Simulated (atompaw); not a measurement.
# calcium PAW (atompaw): all-electron and pseudo phase curves

calcium, PAW, made with atompaw 4.2.0.5 (PBE, scalar-relativistic). Core [Ne], reference 3s2 3p6 3d0 4s1.5 4p0.5. Waves: 3s (bound): rc 2.05 bohr; 4s (bound): rc 2.95 bohr; 3p (bound): rc 1.55 bohr; 4p (bound): rc 1.95 bohr; 3d (bound, empty): rc 2.95 bohr; 3d channel at 1.7 Ry: rc 2.95 bohr. Local part: bessel scheme, radius 2.75 bohr. Core correction: smooth core density matched at 1.86 bohr. Augmentation charge: besselshape compensation charge, radius 2.15 bohr; PAW radius 2.95 bohr; waves and projectors: custom rrkj gramschmidtortho.

The phase is arctan(r·u′/u) with u = r·R(r), unwrapped; energies in Ry, scanned from -6 to 5 Ry. A pole is an energy at which the radial function vanishes at the test radius. The pseudo phase is shifted by a multiple of π to meet the all-electron one at the reference energy, and phase errors are pseudo minus all-electron; the curves can meet again beyond the range given. Levels narrower than the energy grid can be missing from the lists of poles.

```tsv
channel	radius (bohr)	reference energy (Ry)	poles, all-electron	poles, pseudo	unbroken range about the reference energy with phases within 0.05 rad	phase error 1 Ry above the reference energy (rad)
s	2.97	-0.30	-3.48, 1.79	-3.48, 1.72	below 3.4	-0.006
p	2.97	-0.12	-2.05, 2.56	-2.05, 2.65	below 4.2	+0.006
d	2.97	-0.18	0.12, 3.71	0.13, 4.56	below 3.6	+0.020
```

Phases in the p channel:

```json
{"E (Ry)": "-6.00", "all-electron": "1.427", "pseudo": "1.427"}
{"E (Ry)": "-5.52", "all-electron": "1.420", "pseudo": "1.420"}
{"E (Ry)": "-5.04", "all-electron": "1.411", "pseudo": "1.412"}
{"E (Ry)": "-4.56", "all-electron": "1.402", "pseudo": "1.402"}
{"E (Ry)": "-4.08", "all-electron": "1.390", "pseudo": "1.390"}
{"E (Ry)": "-3.60", "all-electron": "1.374", "pseudo": "1.375"}
{"E (Ry)": "-3.12", "all-electron": "1.352", "pseudo": "1.352"}
{"E (Ry)": "-2.64", "all-electron": "1.310", "pseudo": "1.310"}
{"E (Ry)": "-2.16", "all-electron": "-0.005", "pseudo": "-0.004"}
{"E (Ry)": "-1.68", "all-electron": "-1.786", "pseudo": "-1.786"}
{"E (Ry)": "-1.20", "all-electron": "-1.861", "pseudo": "-1.860"}
{"E (Ry)": "-0.72", "all-electron": "-1.952", "pseudo": "-1.952"}
{"E (Ry)": "-0.24", "all-electron": "-2.129", "pseudo": "-2.129"}
{"E (Ry)": "0.24", "all-electron": "-2.652", "pseudo": "-2.651"}
{"E (Ry)": "0.72", "all-electron": "-3.860", "pseudo": "-3.853"}
{"E (Ry)": "1.20", "all-electron": "-4.389", "pseudo": "-4.383"}
{"E (Ry)": "1.68", "all-electron": "-4.569", "pseudo": "-4.563"}
{"E (Ry)": "2.16", "all-electron": "-4.660", "pseudo": "-4.653"}
{"E (Ry)": "2.64", "all-electron": "-4.721", "pseudo": "-4.711"}
{"E (Ry)": "3.12", "all-electron": "-4.772", "pseudo": "-4.757"}
{"E (Ry)": "3.60", "all-electron": "-4.822", "pseudo": "-4.800"}
{"E (Ry)": "4.08", "all-electron": "-4.885", "pseudo": "-4.845"}
{"E (Ry)": "4.56", "all-electron": "-4.984", "pseudo": "-4.904"}
```

The atompaw run behind this needed 3.9 s on one thread (processor not recorded).
